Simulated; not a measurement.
Rf11+, configuration [Rn] 5f7. All-electron calculation, Dirac Kohn-Sham, LB94 model potential, spin-unpolarised, spherical densities, finite nucleus; open shells fill j = l - 1/2 first; Fermi nuclear charge, rms radius 5.95 fm (estimated from 0.836 A^(1/3) + 0.57 fm). Program: a radial shooting solver on a logarithmic mesh with Libxc functionals.

Normalised radial functions P(r) = r R(r) (large component), r in bohr:

```
   r/bohr * 5d3/2, o 5d5/2, + 5f7/2 (the largest magnitude, 1.46, reaches the edge; | marks zero, & curves that meet)
 0.001133                             &
 0.001511                             &
 0.001999                             &
 0.002666                             &
 0.003556                             &
 0.004705                             &
 0.006275                             &
  0.00837                             &
  0.01116                             &*
  0.01477                             +&
   0.0197                             + &
  0.02628                             +  o*
  0.03477                             +    o*
  0.04637                             |+      o*
  0.06185                             | +        &
  0.08183                             |   +      &
   0.1091                             |    * o+
   0.1456                        * o  |          +
   0.1926               *o            |            +
   0.2569              o*             |         +
   0.3426                           o &
   0.4533                 +           |               o *
   0.6046        +                    |                         o*
   0.8064       +                     |                    *o
    1.067             +               |         *o
    1.423                     +       |  &
    1.898                           + *o
    2.511                             &
     3.35                             &
```

5d3/2: eigenvalue -393.42 eV, 2 radial nodes at r = 0.129, 0.343 bohr, <r> = 0.655 bohr, 90 % of the charge inside 0.943 bohr. 5d5/2: eigenvalue -373.62 eV, 2 radial nodes at r = 0.135, 0.356 bohr, <r> = 0.679 bohr, 90 % of the charge inside 0.977 bohr. 5f7/2: eigenvalue -219.05 eV, 1 radial node at r = 0.343 bohr, <r> = 0.811 bohr, 90 % of the charge inside 1.21 bohr.

The run behind this needed 0.24 s of wall time on one thread (processor not recorded).
